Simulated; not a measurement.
Values are calculated unless marked as measured or tabulated.
Species: Pt10+. Configuration: [Xe] 4f(5/2: 6, 7/2: 7) 5d(3/2: 1, 5/2: 0) (not the ground configuration).

Code: a radial shooting solver on a logarithmic mesh with Libxc functionals. Model: Dirac Kohn-Sham, PBE, spin-unpolarised, spherical densities, finite nucleus; Fermi nuclear charge, rms radius 5.427 fm.

Energy parts (eV):
total: -501058.41
kinetic: 573087.32
electron-nucleus: -1247116.02
Hartree: 182501.52
exchange-correlation: -9531.23

Orbitals (lengths in bohr, moments of r in powers of bohr; <r^-3> diverges for s and p1/2):
orbital  occ.  eigenvalue (eV)  <r^-3>  small-component weight
1s1/2       2        -78458.30       -                8.74e-02
2s1/2       2        -13928.34       -                2.00e-02
2p1/2       2        -13360.83       -                2.01e-02
2p3/2       4        -11632.14   19610                1.79e-02
3s1/2       2        -3414.939       -                6.66e-03
3p1/2       2        -3159.438       -                6.61e-03
3p3/2       4        -2779.311    4537                5.98e-03
3d3/2       4        -2352.663   790.8                5.87e-03
3d5/2       6        -2270.720   659.3                5.69e-03
4s1/2       2        -877.4206       -                2.26e-03
4p1/2       2        -768.7358       -                2.17e-03
4p3/2       4        -677.4170    1094                1.93e-03
4d3/2       4        -498.9839   171.1                1.73e-03
4d5/2       6        -481.8742   139.6                1.67e-03
4f5/2       6        -253.3759   29.26                1.32e-03
4f7/2       7        -249.7399   27.88                1.29e-03
5s1/2       2        -269.3053       -                6.24e-04
5p1/2       2        -231.9529       -                5.58e-04
5p3/2       4        -213.5397   222.5                4.99e-04
5d3/2       1        -157.6780   28.52                3.82e-04
5d5/2       0        -154.8413   23.46                3.71e-04

The highest occupied level is 5d3/2 at -157.68 eV. Summed over all electrons, <r^2> = 18.95 bohr^2, which gives a Langevin (diamagnetic) susceptibility term of -15 x 10^-6 cm^3/mol.

Run time: the run behind this took 0.21 s (wall time) on one thread (processor not recorded).
